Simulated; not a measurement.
The numbers below are computed, except where a source is named.
All-electron atom: the cadmium ion Cd7+ in [Kr] 4d5. Level of theory: non-relativistic Kohn-Sham, PBE, spin-polarised, spherical densities, point nucleus; open shells are filled with parallel spins first (spin-orbit coupling, left out, can overturn this in heavy ions); relativity is left out, which matters for an element this heavy (a radial shooting solver on a logarithmic mesh with Libxc functionals).

Normalised radial functions P(r) = r R(r), r in bohr:

r	4s up	4p down	4d up
0.001745	0.0669	0.0016	0.0000
0.002582	0.0950	0.0034	0.0000
0.003791	0.1313	0.0072	0.0001
0.005566	0.1760	0.0148	0.0002
0.008237	0.2260	0.0305	0.0006
0.01209	0.2670	0.0598	0.0019
0.01775	0.2752	0.1123	0.0054
0.02607	0.2119	0.1971	0.0151
0.03858	0.0350	0.3148	0.0406
0.05664	-0.2333	0.4205	0.0983
0.08315	-0.4507	0.4117	0.2122
0.1231	-0.3391	0.1427	0.3924
0.1807	0.2095	-0.3544	0.5590
0.2652	0.6988	-0.6705	0.5232
0.3894	0.3202	-0.2576	0.0937
0.5763	-0.7817	0.7266	-0.6237
0.8461	-1.2552	1.2071	-1.0741
1.242	-0.7250	0.7880	-0.8863
1.838	-0.1598	0.2204	-0.3674
2.699	-0.0113	0.0222	-0.0666

4s up: eigenvalue -214.06 eV, 3 radial nodes at r = 0.0408, 0.160, 0.440 bohr, <r> = 0.879 bohr, 90 % of the charge inside 1.26 bohr. 4p down: eigenvalue -174.20 eV, 2 radial nodes at r = 0.139, 0.435 bohr, <r> = 0.922 bohr, 90 % of the charge inside 1.34 bohr. 4d up: eigenvalue -122.25 eV, 1 radial node at r = 0.412 bohr, <r> = 1.04 bohr, 90 % of the charge inside 1.55 bohr.

Cost: the calculation behind this took 0.21 s on one thread (processor not recorded).
